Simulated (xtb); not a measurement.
xtb input:

```bash
xtb mol.xyz --gfn 2 --sp --chrg 1 --uhf 2
```
mol.xyz:
```
3

Ga     0.00000000     0.00000000     0.00000000
Cl    -0.00000000    -0.00000000    -2.03809334
Cl     0.00000000     0.00000000     2.03809334
```

### Question
Which total energy does the run end on?

### Answer
-9.80950 Eh (GFN2-xTB).
